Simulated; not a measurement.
Results of a calculation; reference values are marked as such.
Species: Hg+. Configuration: [Xe] 4f14 5d10 6s1. Code: a radial shooting solver on a logarithmic mesh with Libxc functionals. Model: Dirac Kohn-Sham, PBEsol, spin-unpolarised, spherical densities, finite nucleus; Fermi nuclear charge, rms radius 5.4648 fm.

Unscreened Slater integrals over Kohn-Sham orbitals (cm^-1). Large and small components are both included. Empty in this configuration: 6p1/2.

\begin{tabular}{lr}
integral & value \\ \hline
F0(6s1/2,6s1/2) & 79230 \\
F0(6s1/2,5d5/2) & 93555 \\
G2(6s1/2,5d5/2) & 23014 \\
F0(6s1/2,5d3/2) & 94325 \\
G2(6s1/2,5d3/2) & 21014 \\
F0(6s1/2,5p3/2) & 98528 \\
G1(6s1/2,5p3/2) & 7718.7 \\
F0(6s1/2,6p1/2) & 69341 \\
G1(6s1/2,6p1/2) & 44599 \\
F0(5d5/2,5d5/2) & 133070 \\
F2(5d5/2,5d5/2) & 68132 \\
F4(5d5/2,5d5/2) & 44864 \\
F0(5d5/2,5d3/2) & 135750 \\
F2(5d5/2,5d3/2) & 69535 \\
G2(5d5/2,5d3/2) & 69426 \\
G4(5d5/2,5d3/2) & 45771 \\
F0(5d5/2,5p3/2) & 152620 \\
F2(5d5/2,5p3/2) & 75022 \\
G1(5d5/2,5p3/2) & 90756 \\
G3(5d5/2,5p3/2) & 56004 \\
F0(5d5/2,6p1/2) & 77390 \\
G3(5d5/2,6p1/2) & 10818 \\
F0(5d3/2,5d3/2) & 138610 \\
F2(5d3/2,5d3/2) & 71180 \\
F0(5d3/2,5p3/2) & 156770 \\
F2(5d3/2,5p3/2) & 78409 \\
G1(5d3/2,5p3/2) & 96562 \\
G3(5d3/2,5p3/2) & 59623 \\
F0(5d3/2,6p1/2) & 77808 \\
G1(5d3/2,6p1/2) & 12862 \\
F0(5p3/2,5p3/2) & 184670 \\
F2(5p3/2,5p3/2) & 99299 \\
F0(5p3/2,6p1/2) & 80068 \\
G2(5p3/2,6p1/2) & 3776.4 \\
F0(6p1/2,6p1/2) & 62707 \\
\end{tabular}

Timing: the run behind this took 0.19 s of wall time on one thread (processor not recorded).
